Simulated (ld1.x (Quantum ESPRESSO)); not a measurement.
## Sm: TM pseudisation with LDA (PZ), scalar-relativistic reference atom.

ld1.x (Quantum ESPRESSO) 7.5 was run on this input:

```
&input
   title='Sm', zed=62., rel=1, dft='PZ', iswitch=3,
   config='[Xe] 4f6 5d0 6s2 6p0',
   nld=4, rlderiv=3.75, eminld=-4.0, emaxld=5.0, deld=0.02
 /
 &inputp
   pseudotype=2, tm=.true., lloc=-1, rcloc=1.70,
   nlcc=.true., new_core_ps=.true., rcore=0.85,
   file_pseudopw='Sm.UPF', file_wfcaegen='ae.wfc', file_wfcncgen='nc.wfc', file_beta='beta', file_chi='chi'
 /
4
6S  1  0   2.00   0.00  3.45  3.45  0.0
5P  2  1   6.00   0.00  1.65  1.65  0.0
5D  3  2   0.00   0.00  2.90  2.90  0.0
4F  4  3   6.00   0.00  1.60  1.60  0.0
 &test
   configts(1)='4f6 5p6 5d0 6s2 6p0'
 /
```

Command:

```bash
ld1.x < Sm.in > Sm.out
```

The program printed (shortened: banner, matrices, multipoles, cross overlaps and the repeated all-electron block are left out):

```
Program LD1 v.7.5
     --------------------------- All-electron run ----------------------------

     Sm
     scalar relativistic calculation

     atomic number is 62.00
     dft =PZ   lsd =0 sic =0 latt =0  beta=0.20 tr2=1.0E-14
     Exchange-correlation= PZ
                           (   1   1   0   0   0   0   0)
     mesh =1259 r(mesh) =  99.27220 a.u. xmin = -7.00 dx = 0.01250
     1 Ry =  13.60569312 eV, c = 137.03599908

     n l     nl                  e(Ry)          e(Ha)          e(eV)
     1 0     1S 1( 2.00)     -3427.6044     -1713.8022    -46634.9338
     2 0     2S 1( 2.00)      -560.1830      -280.0915     -7621.6777
     2 1     2P 1( 6.00)      -499.9251      -249.9625     -6801.8271
     3 0     3S 1( 2.00)      -122.6945       -61.3473     -1669.3440
     3 1     3P 1( 6.00)      -103.8575       -51.9287     -1413.0527
     4 0     4S 1( 2.00)       -24.3429       -12.1714      -331.2015
     4 1     4P 1( 6.00)       -18.1484        -9.0742      -246.9221
     3 2     3D 1(10.00)       -78.2976       -39.1488     -1065.2929
     5 0     5S 1( 2.00)        -3.1888        -1.5944       -43.3860
     5 1     5P 1( 6.00)        -1.7139        -0.8569       -23.3186
     4 2     4D 1(10.00)        -9.4573        -4.7287      -128.6736
     4 3     4F 1( 6.00)        -0.1958        -0.0979        -2.6647
     5 2     5D 1( 0.00)        -0.1349        -0.0675        -1.8360
     6 0     6S 1( 2.00)        -0.2739        -0.1369        -3.7260
     6 1     6P 1( 0.00)        -0.0924        -0.0462        -1.2566

     final scf error:  4.6E-15 reached in  30 iterations

     Etot =  -20839.998458 Ry,  -10419.999229 Ha, -283542.623698 eV

     Ekin =   22272.868402 Ry,   11136.434201 Ha,  303037.812442 eV
     Encl =  -50748.723969 Ry,  -25374.361985 Ha, -690471.564710 eV
     Eh   =    8091.884939 Ry,    4045.942469 Ha,  110095.703260 eV
     Exc  =    -456.027828 Ry,    -228.013914 Ha,   -6204.574690 eV

     normalization and overlap integrals

     s(1S/1S) =  1.000000  <r> =   0.0228  <r2> =    0.0007  r(max) =   0.0144
     s(2S/2S) =  1.000000  <r> =   0.0971  <r2> =    0.0111  r(max) =   0.0819
     s(2P/2P) =  1.000000  <r> =   0.0855  <r2> =    0.0089  r(max) =   0.0662
     s(3S/3S) =  1.000000  <r> =   0.2552  <r2> =    0.0744  r(max) =   0.2341
     s(3P/3P) =  1.000000  <r> =   0.2535  <r2> =    0.0745  r(max) =   0.2283
     s(4S/4S) =  1.000000  <r> =   0.5794  <r2> =    0.3791  r(max) =   0.5408
     s(4P/4P) =  1.000000  <r> =   0.6136  <r2> =    0.4284  r(max) =   0.5615
     s(3D/3D) =  1.000000  <r> =   0.2311  <r2> =    0.0628  r(max) =   0.1869
     s(5S/5S) =  1.000000  <r> =   1.4086  <r2> =    2.2352  r(max) =   1.2654
     s(5P/5P) =  1.000000  <r> =   1.6631  <r2> =    3.1523  r(max) =   1.4339
     s(4D/4D) =  1.000000  <r> =   0.6710  <r2> =    0.5229  r(max) =   0.5903
     s(4F/4F) =  1.000001  <r> =   1.0181  <r2> =    1.4671  r(max) =   0.6129
     s(5D/5D) =  1.000000  <r> =   3.2911  <r2> =   13.5808  r(max) =   2.1932
     s(6S/6S) =  1.000000  <r> =   4.2594  <r2> =   20.6277  r(max) =   3.6160
     s(6P/6P) =  1.000000  <r> =   5.9537  <r2> =   40.7071  r(max) =   4.9425

     ------------------------ End of All-electron run ------------------------

     --------------------- Generating NC pseudopotential ---------------------

      Generating local potential from pseudized AE potential:
      Matching radius rcloc =   1.7000

      Local pseudo, rcloc= 1.687 Estimated cut-off energy=     8.76 Ry

      Computing core charge for nlcc:

       r > 0.86 : true rho core
      Core charge pseudized with two Bessel functions
      Integrated core pseudo-charge :  27.65

      Wfc   6S  rcut= 3.483  Using Troullier-Martins method

      Wfc   5P  rcut= 1.645  Using Troullier-Martins method

      Wfc   5D  rcut= 2.924  Using Troullier-Martins method

      Wfc   4F  rcut= 1.605  Using Troullier-Martins method

     ------------------- End of pseudopotential generation -------------------

     Computing logarithmic derivative in   3.73085

       Warning: n=3, l=1 expected 1 nodes, found 0
       Setting wfc to zero for this iteration
       (This warning will only be printed once per wavefunction)

     Computing logarithmic derivative in   3.73085
     Computing the partial wave expansion
     R is outside the sphere for l=    0 j= 0.00
     R is outside the sphere for l=    1 j= 0.00
     R is outside the sphere for l=    2 j= 0.00
     R is outside the sphere for l=    3 j= 0.00

     ---------------------- Testing the pseudopotential ----------------------

     Sm
     scalar relativistic calculation

     atomic number is 62.00   valence charge is 14.00
     dft =PZ   lsd =0 sic =0 latt =0  beta=0.20 tr2=1.0E-14
     mesh =1259 r(mesh) =  99.27220 xmin = -7.00 dx = 0.01250

     n l     nl             e AE (Ry)        e PS (Ry)    De AE-PS (Ry)
     4 3     4F   1( 6.00)       -0.19585       -0.19585       -0.00000
     2 1     5P   1( 6.00)       -1.71389       -1.71390        0.00001
     3 2     5D   1( 0.00)       -0.13495       -0.13495       -0.00000
     1 0     6S   1( 2.00)       -0.27386       -0.27386        0.00000
     3 1     6P   1( 0.00)       -0.09236       -0.09236        0.00000

     eps = 4.4E-15  iter =  6

     Etot =  -20839.998458 Ry,  -10419.999229 Ha, -283542.623698 eV
     Etotps =  -208.783512 Ry,    -104.391756 Ha,   -2840.644390 eV

     Ekin =     140.375630 Ry,      70.187815 Ha,    1909.907747 eV
     Encl =    -283.307592 Ry,    -141.653796 Ha,   -3854.596154 eV
     Ehrt =     108.817875 Ry,      54.408938 Ha,    1480.542619 eV
     Ecxc =    -114.057740 Ry,     -57.028870 Ha,   -1551.834610 eV
     (Ecc =     -90.228104 Ry,     -45.114052 Ha,   -1227.615888 eV)
     Epseu=     -60.611685 Ry,     -30.305843 Ha,    -824.663992 eV

     ---------------------- End of pseudopotential test ----------------------
```

Note: ghost state, extra bound levels that the all-electron valence spectrum of the same l lacks: s at -113.7 eV. A true bound ghost makes a file unfit for plane-wave use.

Generation and configuration tests took about 3.2 s on one core of a shared server CPU.

Transferability test of the new file with ld1.x, input:

```
&input
   title='Sm', zed=62., rel=1, dft='PZ', iswitch=2,
   config='[Xe] 4f6 5d0 6s2 6p0'
 /
 &test
   file_pseudo='Sm.UPF', nconf=10,
   configts(1)='4f6 5p6 5d0 6s2 6p0',
   configts(2)='4f6 5p6 5d0 6s1 6p0',
   configts(3)='4f6 5p6 5d0 6s0 6p0',
   configts(4)='4f5 5p6 5d0 6s0 6p0',
   configts(5)='4f6 5p6 5d0.5 6s1.5 6p0',
   configts(6)='4f4 5p6 5d0 6s0 6p0',
   configts(7)='4f6 5p6 5d0 6s1.5 6p0',
   configts(8)='4f6 5p6 5d1 6s0 6p0',
   configts(9)='4f6 5p6 5d0 6s2 6p0', lsdts(9)=1,
   configts(10)='4f6 5p6 5d0 6s1 6p0', lsdts(10)=1
 /
```

```bash
ld1.x < Sm.test.in > Sm.test.out
```

Pseudopotential blocks of its output, shortened (energy terms left out; the distinct warnings before each block abridged to one line each):

```
     Warning: n=3, l=1 expected 1 nodes, found 0
     ---------------------- Testing the pseudopotential ----------------------

     n l     nl             e AE (Ry)        e PS (Ry)    De AE-PS (Ry)
     4 3     4F   1( 6.00)       -0.19585       -0.19585       -0.00000
     2 1     5P   1( 6.00)       -1.71389       -1.71390        0.00001
     3 2     5D   1( 0.00)       -0.13495       -0.13495       -0.00000
     1 0     6S   1( 2.00)       -0.27386       -0.27386        0.00000
     3 1     6P   1( 0.00)       -0.09236       -0.09236        0.00000

     eps = 3.2E-15  iter =  8

     Etot =  -20839.998456 Ry,  -10419.999228 Ha, -283542.623682 eV
     Etotps =  -208.783510 Ry,    -104.391755 Ha,   -2840.644365 eV

     ---------------------- End of pseudopotential test ----------------------

          ---------------------- Testing the pseudopotential ----------------------

     n l     nl             e AE (Ry)        e PS (Ry)    De AE-PS (Ry)
     4 3     4F   1( 6.00)       -0.64981       -0.64116       -0.00866  !
     2 1     5P   1( 6.00)       -2.17094       -2.16566       -0.00528  !
     3 2     5D   1( 0.00)       -0.54685       -0.54471       -0.00214
     1 0     6S   1( 1.00)       -0.63813       -0.63780       -0.00033
     3 1     6P   1( 0.00)       -0.40060       -0.40060        0.00000

     eps = 4.8E-15  iter =  9

     Etot =  -20839.546362 Ry,  -10419.773181 Ha, -283536.472627 eV
     Etotps =  -208.331483 Ry,    -104.165742 Ha,   -2834.494231 eV
     dEtot_ae =       0.452094 Ry
     dEtot_ps =       0.452027 Ry,   Delta E=       0.000068 Ry

     ---------------------- End of pseudopotential test ----------------------

          Warning: n=1, l=0 expected 0 nodes, found 1
     ---------------------- Testing the pseudopotential ----------------------

     n l     nl             e AE (Ry)        e PS (Ry)    De AE-PS (Ry)
     4 3     4F   1( 6.00)       -1.17603       -1.15935       -0.01668  !
     2 1     5P   1( 6.00)       -2.69883       -2.69162       -0.00721  !
     3 2     5D   1( 0.00)       -1.01283       -1.01163       -0.00120
     1 0     6S   1( 0.00)       -1.01374       -1.13421        0.12047  !
     3 1     6P   1( 0.00)       -0.71119       -0.21336       -0.49783  !

     eps = 5.0E-15  iter =  9

     Etot =  -20838.716271 Ry,  -10419.358136 Ha, -283525.178661 eV
     Etotps =  -207.499940 Ry,    -103.749970 Ha,   -2823.180513 eV
     dEtot_ae =       1.282185 Ry
     dEtot_ps =       1.283569 Ry,   Delta E=      -0.001384 Ry

     ---------------------- End of pseudopotential test ----------------------

          ---------------------- Testing the pseudopotential ----------------------

     n l     nl             e AE (Ry)        e PS (Ry)    De AE-PS (Ry)
     4 3     4F   1( 5.00)       -2.40728       -2.40478       -0.00251
     2 1     5P   1( 6.00)       -3.68973       -3.69067        0.00094
     3 2     5D   1( 0.00)       -1.81010       -1.80850       -0.00160
     1 0     6S   1( 0.00)       -1.61271       -1.61271        0.00000
     3 1     6P   1( 0.00)       -1.22565       -1.23812        0.01247  !

     eps = 3.1E-15  iter = 11

     Etot =  -20836.940884 Ry,  -10418.470442 Ha, -283501.023291 eV
     Etotps =  -205.737330 Ry,    -102.868665 Ha,   -2799.198983 eV
     dEtot_ae =       3.057572 Ry
     dEtot_ps =       3.046179 Ry,   Delta E=       0.011393 Ry

     ---------------------- End of pseudopotential test ----------------------

          ---------------------- Testing the pseudopotential ----------------------

     n l     nl             e AE (Ry)        e PS (Ry)    De AE-PS (Ry)
     4 3     4F   1( 6.00)       -0.15287       -0.15005       -0.00282
     2 1     5P   1( 6.00)       -1.67006       -1.66874       -0.00132
     3 2     5D   1( 0.50)       -0.11050       -0.11052        0.00002
     1 0     6S   1( 1.50)       -0.25916       -0.25967        0.00051
     3 1     6P   1( 0.00)       -0.08580       -0.08580        0.00000

     eps = 5.6E-15  iter = 10

     Etot =  -20839.926483 Ry,  -10419.963241 Ha, -283541.644427 eV
     Etotps =  -208.711363 Ry,    -104.355682 Ha,   -2839.662761 eV
     dEtot_ae =       0.071974 Ry
     dEtot_ps =       0.072147 Ry,   Delta E=      -0.000173 Ry

     ---------------------- End of pseudopotential test ----------------------

          ---------------------- Testing the pseudopotential ----------------------

     n l     nl             e AE (Ry)        e PS (Ry)    De AE-PS (Ry)
     4 3     4F   1( 4.00)       -3.83809       -3.84190        0.00382
     2 1     5P   1( 6.00)       -4.78632       -4.80064        0.01432  !
     3 2     5D   1( 0.00)       -2.72039       -2.72131        0.00092
     1 0     6S   1( 0.00)       -2.28995       -2.28995        0.00000
     3 1     6P   1( 0.00)       -1.82485       -1.85939        0.03454  !

     eps = 9.7E-15  iter =  8

     Etot =  -20833.829755 Ry,  -10416.914878 Ha, -283458.694227 eV
     Etotps =  -202.627072 Ry,    -101.313536 Ha,   -2756.881765 eV
     dEtot_ae =       6.168701 Ry
     dEtot_ps =       6.156438 Ry,   Delta E=       0.012264 Ry

     ---------------------- End of pseudopotential test ----------------------

          ---------------------- Testing the pseudopotential ----------------------

     n l     nl             e AE (Ry)        e PS (Ry)    De AE-PS (Ry)
     4 3     4F   1( 6.00)       -0.41226       -0.40844       -0.00383
     2 1     5P   1( 6.00)       -1.93202       -1.92956       -0.00246
     3 2     5D   1( 0.00)       -0.33176       -0.33077       -0.00099
     1 0     6S   1( 1.50)       -0.45039       -0.45012       -0.00027
     3 1     6P   1( 0.00)       -0.24029       -0.24029        0.00000

     eps = 2.3E-15  iter =  9

     Etot =  -20839.818023 Ry,  -10419.909012 Ha, -283540.168766 eV
     Etotps =  -208.603074 Ry,    -104.301537 Ha,   -2838.189409 eV
     dEtot_ae =       0.180433 Ry
     dEtot_ps =       0.180436 Ry,   Delta E=      -0.000003 Ry

     ---------------------- End of pseudopotential test ----------------------

          ---------------------- Testing the pseudopotential ----------------------

     n l     nl             e AE (Ry)        e PS (Ry)    De AE-PS (Ry)
     4 3     4F   1( 6.00)       -0.52218       -0.50944       -0.01274  !
     2 1     5P   1( 6.00)       -2.04402       -2.03789       -0.00614  !
     3 2     5D   1( 1.00)       -0.45904       -0.45862       -0.00042
     1 0     6S   1( 0.00)       -0.57591       -0.57808        0.00218
     3 1     6P   1( 0.00)       -0.35252       -0.35252        0.00000

     eps = 3.9E-15  iter =  9

     Etot =  -20839.441452 Ry,  -10419.720726 Ha, -283535.045250 eV
     Etotps =  -208.224352 Ry,    -104.112176 Ha,   -2833.036640 eV
     dEtot_ae =       0.557005 Ry
     dEtot_ps =       0.559157 Ry,   Delta E=      -0.002153 Ry

     ---------------------- End of pseudopotential test ----------------------

          ---------------------- Testing the pseudopotential ----------------------

     n l     nl             e AE (Ry)        e PS (Ry)    De AE-PS (Ry)
     4 3     4F   1( 6.00)       -0.27680       -0.28566        0.00886  !
     2 1     5P   1( 3.00)       -1.76081       -1.76287        0.00206
     3 2     5D   1( 0.00)       -0.15008       -0.14876       -0.00132
     1 0     6S   1( 1.00)       -0.28023       -0.27701       -0.00322
     3 1     6P   1( 0.00)       -0.09523       -0.09523        0.00000
     4 3     4F   2( 0.00)       -0.00840       -0.00252       -0.00588  !
     2 1     5P   2( 3.00)       -1.62312       -1.60965       -0.01347  !
     3 2     5D   2( 0.00)       -0.11020       -0.10847       -0.00173
     1 0     6S   2( 1.00)       -0.26327       -0.26733        0.00405
     3 1     6P   2( 0.00)       -0.08852       -0.08852        0.00000

     eps = 3.1E-15  iter = 16

     Etot =  -20840.406393 Ry,  -10420.203197 Ha, -283548.173948 eV
     Etotps =  -209.254064 Ry,    -104.627032 Ha,   -2847.046585 eV
     dEtot_ae =      -0.407937 Ry
     dEtot_ps =      -0.470554 Ry,   Delta E=       0.062617 Ry

     ---------------------- End of pseudopotential test ----------------------

          BEWARE! Errors in PS-KS equations
     Warning: n=3, l=2 expected 0 nodes, found 1
     Warning: n=4, l=3 expected 0 nodes, found 1
     ---------------------- Testing the pseudopotential ----------------------

     n l     nl             e AE (Ry)        e PS (Ry)    De AE-PS (Ry)
     4 3     4F   1( 6.00)       -0.73254       -1.25732        0.52478  !
     2 1     5P   1( 3.00)       -2.21771       -2.74450        0.52679  !
     3 2     5D   1( 0.00)       -0.57411       -0.74635        0.17223  !
     1 0     6S   1( 1.00)       -0.66235       -0.84577        0.18342  !
     3 1     6P   1( 0.00)       -0.41866       -0.12560       -0.29306  !
     4 3     4F   2( 0.00)       -0.45683       -0.59388        0.13705  !
     2 1     5P   2( 3.00)       -2.07151       -2.58944        0.51793  !
     3 2     5D   2( 0.00)       -0.48864       -0.63524        0.14659  !
     1 0     6S   2( 0.00)       -0.58461       -0.58461        0.00000
     3 1     6P   2( 0.00)       -0.35638       -0.10691       -0.24946  !

     eps = 4.8E-15  iter = 36

     Etot =  -20839.980087 Ry,  -10419.990044 Ha, -283542.373755 eV
     Etotps =  -208.821425 Ry,    -104.410712 Ha,   -2841.160222 eV
     dEtot_ae =       0.018369 Ry
     dEtot_ps =      -0.037915 Ry,   Delta E=       0.056284 Ry

     ---------------------- End of pseudopotential test ----------------------
```
